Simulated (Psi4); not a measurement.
Someone meant to run Psi4 1.11 with HF/3-21G on C$_{2}$H$_{5}$S, doublet, at a GFN2-xTB geometry.

The Psi4 input:
```
memory 2 MB

molecule mol {
0 2
C     0.005961    1.318105   -0.607329
S    -0.171148    0.115116    0.583727
C     0.222020   -1.373632   -0.385197
H     0.710619    1.157904   -1.399658
H    -0.226497    2.316277   -0.297022
H     0.132268   -2.225304    0.280552
H    -0.483491   -1.459379   -1.206035
H     1.237578   -1.298185   -0.762312
}

set {
  basis 3-21g
  reference uhf
}

energy('scf')
print_variables()
```

Output, abridged:

```
Traceback (most recent call last):
  File "psi4", line 357, in <module>
  File "site-packages/psi4/driver/inputparser.py", line 702, in process_input
  File "__init__.py", line 208, in sub
  File "site-packages/psi4/driver/inputparser.py", line 258, in process_memory_command
  File "site-packages/psi4/driver/p4util/util.py", line 215, in set_memory
psi4.driver.p4util.exceptions.ValidationError: set_memory(): Requested 1.91 MiB (2.0 MB); minimum 250 MiB (263 MB). Please, sir, I want some more.
```

Diagnose this run.

The memory is far too small. The program stops before any SCF cycle: `psi4.driver.p4util.exceptions.ValidationError: set_memory(): Requested 1.91 MiB (2.0 MB); minimum 250 MiB (263 MB). Please, sir, I want some more.`. Mend: memory 2 GB.
```diff
-memory 2 MB
+memory 2 GB
```
The mended run converges to -473.70997 Eh.
